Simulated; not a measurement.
**A small benchmark: atomisation enthalpy at 298 K**

8 molecules with two or more fluorines; the atomisation enthalpy at 298 K in kJ/mol, computed less measured. Shapes, held fixed at every level: PBE0-D4/def2-TZVP. Thermal terms are harmonic and unscaled (PBE0-D4/def2-TZVP); the spin-orbit lowering of the free atoms is taken from their spectra. Programs: an electronic-structure code. Measured values: CRC Handbook of Chemistry and Physics, NIST-JANAF tables.

Levels: A = BHLYP-D4/def2-TZVPP; B = CCSD(T)/def2-SVP; C = CCSD(T)/def2-TZVPP.

```json
{"molecule": "SOF2 (thionyl fluoride)", "from tabulated heats": "1229", "A": "-131", "B": "-238", "C": "-40"}
{"molecule": "NF3 (SMILES FN(F)F)", "from tabulated heats": "843", "A": "-163", "B": "-137", "C": "-62"}
{"molecule": "GeF4 (tetrafluorogermane)", "from tabulated heats": "1880", "A": "-142", "B": "-133", "C": "-19"}
{"molecule": "C2Cl4F2 (SMILES FC(F)(Cl)C(Cl)(Cl)Cl)", "from tabulated heats": "2568", "A": "-180", "B": "-157", "C": "-72"}
{"molecule": "C2H2F3I (1,1,1-trifluoro-2-iodoethane)", "from tabulated heats": "2859", "A": "-170", "B": "-155", "C": "-82"}
{"molecule": "C2H3F3 (1,1,1-trifluoroethane)", "from tabulated heats": "3070", "A": "-144", "B": "-131", "C": "-75"}
{"molecule": "C2HF5 (pentafluoroethane)", "from tabulated heats": "3149", "A": "-209", "B": "-147", "C": "-86"}
{"molecule": "Si(CH3)F3 (methyltrifluorosilane)", "from tabulated heats": "3292", "A": "-92", "B": "-216", "C": "-45"}
```

Task: Sum up the errors.

Result: 
```json
{"level": "BHLYP-D4/def2-TZVPP", "kind": "global hybrid", "mean error": "-153.9", "mean absolute error": "153.9", "worst case": "C2HF5"}
{"level": "CCSD(T)/def2-SVP", "kind": "coupled cluster or CI", "mean error": "-164.2", "mean absolute error": "164.2", "worst case": "SOF2"}
{"level": "CCSD(T)/def2-TZVPP", "kind": "coupled cluster or CI", "mean error": "-60.1", "mean absolute error": "60.1", "worst case": "C2HF5"}
```

On this set CCSD(T)/def2-TZVPP has the smallest mean absolute error and CCSD(T)/def2-SVP the largest. Without SOF2 the largest would be that of BHLYP-D4/def2-TZVPP. BHLYP-D4/def2-TZVPP is too low in 8 of 8; CCSD(T)/def2-SVP is too low in 8 of 8; CCSD(T)/def2-TZVPP is too low in 8 of 8. The heats of GeF4 (tetrafluorogermane), C2H2F3I (1,1,1-trifluoro-2-iodoethane), C2H3F3 (1,1,1-trifluoroethane), C2HF5 (pentafluoroethane) come from older tables and can be uncertain by 10 kJ/mol or more. The molecules' own spin-orbit lowering is left out, so errors for iodides read a little too negative. Heats of the atoms come from ATcT where it has them. The levels differ in basis as well as in method. With so many references in doubt the order of the levels isn't settled. The tabulated values of SOF2, C2Cl4F2, Si(CH3)F3 are in doubt (older tables, estimates, or at odds with other calculations) and kept here. Over the 5 molecules whose values aren't doubted the mean absolute errors are A 165.6; B 140.6; C 64.8. The largest two are near a tie. Correlated wave functions converge slowly with the basis. For atoms past krypton def2 sets carry core potentials with scalar relativity. Relativity is left out for Ge. Outer-core shells of Ge, I are correlated, in sets that cover them unevenly. The set is small.

Wall time of the runs with 4 to 8 atoms in the input: BHLYP-D4/def2-TZVPP single point (8 runs), 0.8 to 5.5 s each on 2 to 4 threads, plus one NVIDIA H100 GPU for one of the runs; CCSD(T)/def2-SVP single point (8 runs), 0.7 to 9.5 s each on 2 to 4 threads, plus one NVIDIA H100 GPU for one of the runs; CCSD(T)/def2-TZVPP single point (8 runs), 5.5 s to 4.8 min each on 2 to 4 threads, plus one NVIDIA H100 GPU for one of the runs; PBE0-D4/def2-TZVP vibrational analysis (8 runs), 7 s to 2.1 min each on 2 to 4 threads, plus one NVIDIA H100 GPU for one of the runs. They ran on 2 to 4 threads of various AMD EPYC, Arm Neoverse and Intel Xeon processors (where recorded), plus one NVIDIA H100 GPU for 4 of the runs. Launch command of the longest: `dft run in.yaml --threads 4 --pin off --events-out ev --progress --plain --max-ram 10444MiB`. This isn't a like-for-like benchmark. Some hosts and some GPUs were shared, and the program was a development build.
